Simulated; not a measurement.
Species: Po I. Configuration: [Hg] 6p4.

All-electron calculation, Dirac Kohn-Sham, LDA (Slater exchange, Perdew-Wang correlation), spin-unpolarised, spherical densities, finite nucleus; open shells are shared between the two j in proportion to 2j + 1; Fermi nuclear charge, rms radius 5.5628 fm. Program: a radial shooting solver on a logarithmic mesh with Libxc functionals.

Energy parts (eV):
part                       energy
total                  -604871.37
kinetic                 709525.52
electron-nucleus      -1535642.24
Hartree                 231997.50
exchange-correlation    -10752.15

Orbitals (lengths in bohr, moments of r in powers of bohr; r(max) is where P^2 peaks):
orbital     occ.  eigenvalue (eV)   <1/r>      <r>    r(max)
1s1/2          2        -92963.14   105.0  0.01555  0.009488
2s1/2          2        -16765.76   26.09  0.06472   0.05552
2p1/2          2        -16129.40   26.07  0.05293   0.04041
2p3/2          4        -13675.88   20.52  0.06210   0.04837
3s1/2          2        -4068.088   9.560   0.1683    0.1563
3p1/2          2        -3777.395   9.479   0.1588    0.1453
3p3/2          4        -3226.287   8.022   0.1755    0.1613
3d3/2          4        -2746.311   7.926   0.1521    0.1249
3d5/2          6        -2629.820   7.607   0.1572    0.1293
4s1/2          2        -945.0274   4.073   0.3702    0.3503
4p1/2          2        -817.6886   3.967   0.3705    0.3472
4p3/2          4        -680.7056   3.460   0.4056    0.3796
4d3/2          4        -472.6182   3.269   0.4081    0.3697
4d5/2          6        -447.0490   3.156   0.4192    0.3794
4f5/2          6        -176.0885   2.836   0.4262    0.3320
4f7/2          8        -170.1061   2.794   0.4322    0.3364
5s1/2          2        -171.2780   1.723   0.8096    0.7535
5p1/2          2        -126.2136   1.604   0.8585    0.7858
5p3/2          4         -98.8256   1.417   0.9469    0.8617
5d3/2          4         -35.2236   1.144    1.154    0.9821
5d5/2          6         -31.7611   1.101    1.195     1.012
6s1/2          2         -17.0631  0.6312    2.054     1.786
6p1/2    1.33333          -7.6396  0.5083    2.533     2.086
6p3/2    2.66667          -5.1666  0.4326    2.944     2.388

The highest occupied level is 6p3/2 at -5.167 eV. The density falls to 0.001 e/bohr^3 at r = 4.74 bohr.

Time and hardware: the run behind this took 0.24 s of wall time on one thread (processor not recorded).
